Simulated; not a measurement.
`[NH2][V](=[O])([Cl])[Cl]`. Charge 0, multiplicity 1.

```xyz
7

N    -0.743   -0.576    0.628
V     0.474    0.237   -0.408
O     1.205   -0.921   -1.119
Cl   -0.516    1.515   -1.835
Cl    1.838    1.371    0.819
H    -1.377   -0.052    1.219
H    -0.881   -1.574    0.696
```

Question: List the harmonic frequencies (cm⁻¹, unscaled) at PBE0-D4/def2-TZVP. (Best estimate.)

Answer: Computed: 131, 173, 186, 233, 279, 435, 435, 495, 547, 641, 790, 1159, 1521, 3555, 3678.

Question: Is this a minimum?

Answer: Yes, all 15 modes are real.

Question: Give the ideal-gas thermochemistry at 298.15 K and 1 bar (rigid rotor, harmonic oscillator; point group Cs, symmetry number 1).

Answer: Zero-point energy 85.3 kJ/mol; H(298) − E = 105.8 kJ/mol; entropy 350.5 J/(mol·K), of which translation 171.7, rotation 118.0, vibration 60.9; G(298) − E = 1.3 kJ/mol.

Question: And at 400, 500, 600, 800 and 1000 K?

Answer: 
| T (K) | H − E (kJ/mol) | S (J/mol/K) | G − E (kJ/mol) |
| --- | --- | --- | --- |
| 400 | 116.7 | 382.0 | -36.1 |
| 500 | 128.3 | 407.8 | -75.6 |
| 600 | 140.6 | 430.1 | -117.5 |
| 800 | 166.2 | 467.0 | -207.4 |
| 1000 | 193.1 | 496.9 | -303.9 |

Wall times of runs on this molecule (7 atoms): PBE0-D4/def2-TZVP relaxation, 16 s; PBE0-D4/def2-TZVP vibrational analysis, 82 s. They ran on 4 threads (processor not recorded). The program was a development build.
